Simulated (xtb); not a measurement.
Cl2Pb, charge +2, triplet, at a GFN2-xTB geometry of the parent state (such geometries of metal compounds can be far from the true shape) (a state made from the parent by changing its charge; the spin is typed, not shown lowest); xtb with GFN0-xTB.

The xtb input:
```
$ xtb mol.xyz --gfn 0 --chrg 2 --uhf 2 --json

# file mol.xyz
3

Pb     0.01015581    -0.01565948     0.63472292
Cl     0.88949124     1.05107845    -1.52042667
Cl    -0.93847809    -0.97554448    -1.54117802
```

It wrote (shortened):

```
   ID    Z sym.   atoms
    1   82 Pb     1
    2   17 Cl     2, 3

           -------------------------------------------------
          |                Calculation Setup                |
           -------------------------------------------------

           -------------------------------------------------
          |                 G F N 0 - x T B                 |
           -------------------------------------------------

          ...................................................
          :                      SETUP                      :
          :.................................................:
          :  # basis functions                  24          :
          :  # atomic orbitals                  22          :
          :  # shells                            8          :
          :  # electrons                        16          :
          :  electronic temp.          300.0000000     K    :
          :  accuracy                    1.0000000          :
          :  -> integral cutoff          0.2500000E+02      :
          :  -> integral neglect         0.1000000E-07      :
          ...................................................

         :::::::::::::::::::::::::::::::::::::::::::::::::::::
         ::                     SUMMARY                     ::
         :::::::::::::::::::::::::::::::::::::::::::::::::::::
         :: total energy              -7.145914360246 Eh    ::
         :: gradient norm              0.070519702515 Eh/a0 ::
         :: HOMO-LUMO gap              2.710211704729 eV    ::
         ::.................................................::
         :: H0 energy                -10.219720331859 Eh    ::
         :: repulsion energy           0.001283156634 Eh    ::
         :: electrostat energy         3.073137873352 Eh    ::
         :: -> Gsolv                   0.000000000000 Eh    ::
         ::    -> Gsasa                0.000000000000 Eh    ::
         ::    -> Gshift               0.000000000000 Eh    ::
         :: dispersion energy         -0.000615058373 Eh    ::
         :: short-range corr.          0.000000000000 Eh    ::
         :: add. restraining           0.000000000000 Eh    ::
         :: total charge               2.000000000000 e     ::
         :::::::::::::::::::::::::::::::::::::::::::::::::::::

           -------------------------------------------------
          |                Property Printout                |
           -------------------------------------------------

    * Orbital Energies and Occupations

         #    Occupation            Energy/Eh            Energy/eV
      -------------------------------------------------------------
         1        2.0000           -0.9682918             -26.3486
         2        2.0000           -0.9680710             -26.3426
         3        2.0000           -0.7925786             -21.5672
         4        2.0000           -0.5081026             -13.8262
         5        2.0000           -0.4882465             -13.2859
         6        2.0000           -0.4780242             -13.0077
         7        2.0000           -0.4711480             -12.8206
         8        1.0000           -0.4509922             -12.2721
         9        1.0000           -0.4198030             -11.4234 (HOMO)
        10                         -0.3202045              -8.7132 (LUMO)
        11                         -0.2269756              -6.1763
        12                         -0.1404535              -3.8219
        13                         -0.0703315              -1.9138
        14                         -0.0683109              -1.8588
        15                         -0.0650875              -1.7711
        16                         -0.0635997              -1.7306
        17                         -0.0591325              -1.6091
        18                         -0.0583234              -1.5871
        19                         -0.0525850              -1.4309
        20                         -0.0507949              -1.3822
       ...                                ...                  ...
        22                          0.0565347               1.5384
      -------------------------------------------------------------
                  HL-Gap            0.0995984 Eh            2.7102 eV
             Fermi-level            0.0000000 Eh            0.0000 eV

     #   Z          covCN         q      C6AA      α(0)
     1  82 Pb       1.652     1.417   464.816    44.296
     2  17 Cl       1.179     0.291    89.131    14.432
     3  17 Cl       1.179     0.291    89.131    14.432

 Mol. C6AA /au·bohr⁶  :       1613.841156
 Mol. C8AA /au·bohr⁸  :     152873.265945
 Mol. α(0) /au        :         73.160658

Wiberg/Mayer (AO) data.
largest (>0.10) Wiberg bond orders for each atom

 ---------------------------------------------------------------------------
     #   Z sym  total        # sym  WBO       # sym  WBO       # sym  WBO
 ---------------------------------------------------------------------------
     1  82 Pb   1.958 --     2 Cl   0.979     3 Cl   0.979
     2  17 Cl   1.846 --     1 Pb   0.979     3 Cl   0.867
     3  17 Cl   1.846 --     1 Pb   0.979     2 Cl   0.867
 ---------------------------------------------------------------------------

Topologies differ in total number of bonds
Writing topology from bond orders to xtbtopo.mol

 dipole moment from electron density (au)
     X       Y       Z
  -0.0370   0.0571  -2.3129  total (Debye):    5.881

           -------------------------------------------------
          | TOTAL ENERGY               -7.145914360246 Eh   |
          | GRADIENT NORM               0.070519702515 Eh/α |
          | HOMO-LUMO GAP               2.710211704729 eV   |
           -------------------------------------------------

normal termination of xtb
```
